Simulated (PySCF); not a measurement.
Stepwise substitution at one centre (In Br-C2H5). Isolated molecules, 0 K electronic values unless said otherwise. One relaxed conformer stands for each flexible species; it need not be the lowest. Strings in code marks are SMILES.

The numbers are results of PBE-D3(BJ)/def2-TZVP // r2SCAN-D4/def2-SVP run with PySCF, not measurements. All candidates: neutral, multiplicity 1. Excitations are Tamm–Dancoff values on a coarser integration grid. The basis has no diffuse functions, so Rydberg states are missing or too high.

| Item | Result |
|---|---|
| S1 excitation (TDA) | 3.63 eV |
| HOMO | -7.44 eV |
| LUMO | -3.96 eV |

### Question
Name which member has these values.
(A) `C[CH2][In]([Br])[Br]` (C–C–In–Br torsion 175°)
(B) `[Br][In]([Br])[Br]`
(C) `C[CH2][In]([Br])[CH2]C` (C–C–In–Br torsion 180°, Br–In–C–C torsion -4°)

### Answer
B, `[Br][In]([Br])[Br]`. The others give `C[CH2][In]([Br])[CH2]C` (C–C–In–Br torsion 180°, Br–In–C–C torsion -4°): 3.97 eV, -5.90 eV, -1.99 eV; `C[CH2][In]([Br])[Br]` (C–C–In–Br torsion 175°): 4.27 eV, -6.75 eV, -2.73 eV
